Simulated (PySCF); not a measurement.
Job file and geometry (Å, from GFN2-xTB) of an NMR shielding run on SMILES C=N[SiH2][As](C)[SiH3], C₂H₁₀AsNSi₂, GIAO PBE0/pcSseg-1 NMR shielding, non-relativistic, gas phase (PySCF); density fitting, a coarse starting grid and PySCF grid level 2 are the driver's defaults:

```
$ OMP_NUM_THREADS=1 python probes_run.py task.json out

{"job": {"kind": "nmr", "xc": "PBE0", "basis": "pcSseg-1"}, "charge": 0, "multiplicity": 1}
C      2.915247    -0.952701     0.603948
N      2.327677     0.136249     0.445264
Si     1.121360     0.678666    -0.653322
As    -0.699984     1.023714     0.748427
C     -1.956222     1.559318    -0.689341
Si    -1.388546    -1.187950     0.911431
H      3.616234    -1.067137     1.427376
H      2.782319    -1.831414    -0.034132
H      0.869980    -0.180377    -1.833309
H      1.698946     1.937190    -1.140654
H     -1.954844     0.857576    -1.523404
H     -2.971876     1.621408    -0.295735
H     -1.686545     2.545345    -1.070854
H     -2.665383    -1.276364     1.636349
H     -0.407328    -1.999344     1.643130
H     -1.608635    -1.855236    -0.384134
```

Question: What does the program print?

Answer: 
```
coarse grid: 60360 points
cycle   1  E = -2950.8244277737  dE = -5.026e-01  |g| = 7.853e-01  |ddm| = 3.705e+00
cycle   2  E = -2950.7571211420  dE =  6.731e-02  |g| = 8.332e-01  |ddm| = 1.050e+00
cycle   3  E = -2950.8649888394  dE = -1.079e-01  |g| = 2.864e-01  |ddm| = 8.463e-01
cycle   4  E = -2950.8818624743  dE = -1.687e-02  |g| = 6.311e-02  |ddm| = 2.115e-01
cycle   5  E = -2950.8824968210  dE = -6.343e-04  |g| = 1.625e-02  |ddm| = 6.233e-02
cycle   6  E = -2950.8825732751  dE = -7.645e-05  |g| = 3.244e-03  |ddm| = 1.977e-02
cycle   7  E = -2950.8825757570  dE = -2.482e-06  |g| = 1.043e-03  |ddm| = 3.842e-03
final grid: 124056 points
cycle   8  E = -2950.8825600567  dE =  1.744e-07  |g| = 1.385e-03  |ddm| = 2.934e-03
cycle   9  E = -2950.8825595260  dE =  5.306e-07  |g| = 2.023e-03  |ddm| = 3.288e-03
cycle  10  E = -2950.8825605589  dE = -1.033e-06  |g| = 3.060e-04  |ddm| = 1.821e-03
cycle  11  E = -2950.8825605794  dE = -2.049e-08  |g| = 2.666e-05  |ddm| = 2.655e-04
cycle  12  E = -2950.8825605795  dE = -1.519e-10  |g| = 6.708e-06  |ddm| = 3.233e-05
converged SCF energy = -2950.8825605795

GIAO shielding tensors (ppm)
atom      isotropic    diamagn.    paramagn.     s11        s22        s33       span
  0 C       14.462     252.997    -238.535    -79.854     -3.128    126.367    206.221
  1 N     -151.979     331.951    -483.930   -568.350   -180.540    292.953    861.302
  2 Si     372.470     881.729    -509.259    328.602    361.375    427.432     98.830
  3 As    1899.261    2880.820    -981.559   1749.505   1776.125   2172.154    422.650
  4 C      187.266     248.544     -61.278    179.222    186.893    195.684     16.462
  5 Si     426.868     881.216    -454.347    374.653    424.840    481.112    106.459
  6 H       23.136      27.661      -4.525     21.687     22.687     25.033      3.346
  7 H       23.016      30.909      -7.892     20.503     22.352     26.193      5.690
  8 H       26.288      30.711      -4.423     22.966     24.519     31.380      8.414
  9 H       26.024      29.660      -3.636     23.238     23.465     31.371      8.132
 10 H       30.681      30.917      -0.235     24.372     28.645     39.027     14.655
 11 H       30.690      29.069       1.621     24.757     27.413     39.899     15.142
 12 H       30.737      29.455       1.283     24.511     27.369     40.331     15.820
 13 H       27.652      29.524      -1.871     23.573     25.117     34.267     10.694
 14 H       27.860      30.466      -2.605     23.769     25.702     34.111     10.342
 15 H       27.828      30.133      -2.305     24.059     25.587     33.838      9.779
```

Relativistic effects, spin–orbit coupling among them, are left out; they matter for As and for the light atoms bonded to it.

Size and cost of the density-fitted run: 190 basis functions, 71 s wall time on 1 thread of an Arm Neoverse N1, shared host; peak memory 0.99 GiB.
